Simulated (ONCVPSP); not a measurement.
Building the ONCV potential for dysprosium (Dy) (PBEsol, scalar-relativistic).

Dy, optimised norm-conserving Vanderbilt (ONCV), made with ONCVPSP 4.0.1 (PBEsol, scalar-relativistic). Core [Kr] 4d10, reference 4f10 5s2 5p6 6s2. Waves: 5s+6s: rc 1.85 bohr, ncon 4, nbas 7, qcut 4.9 1/bohr, 2 projectors; 5p: rc 2.50 bohr, ncon 4, nbas 7, qcut 6.4 1/bohr, 2 projectors, debl 1.4 Ha; d scattering state at 0.07 Ha: rc 2.10 bohr, ncon 4, nbas 9, qcut 4.7 1/bohr, 2 projectors, debl 3.2 Ha; 4f: rc 0.90 bohr, ncon 4, nbas 9, qcut 18 1/bohr, local. Local part: the f channel. Core correction: Teter function, fcfact 5, rcfact 1.35.

All-electron outer shells of the reference configuration (PBEsol, scalar-relativistic, ld1.x):

```json
{"shell": "5s", "level (eV)": "-48.96", "outermost node (bohr)": "0.63", "outermost maximum (bohr)": "1.16"}
{"shell": "5p", "level (eV)": "-25.38", "outermost node (bohr)": "0.67", "outermost maximum (bohr)": "1.33"}
{"shell": "6s", "level (eV)": "-3.76", "outermost node (bohr)": "1.57", "outermost maximum (bohr)": "3.48"}
{"shell": "4f", "level (eV)": "-3.15", "outermost node (bohr)": "–", "outermost maximum (bohr)": "0.54"}
```

(1) Does the generator finish with these settings?

Answers

(1) No. ONCVPSP 4.0.1 stopped with "sratom123: lschfb convergence ERROR n,l,iter= 4 3 4": the all-electron bound-state solver failed for one shell.

Timing: the ONCVPSP run behind this lasted 0.11 s of wall time on one thread (processor not recorded).
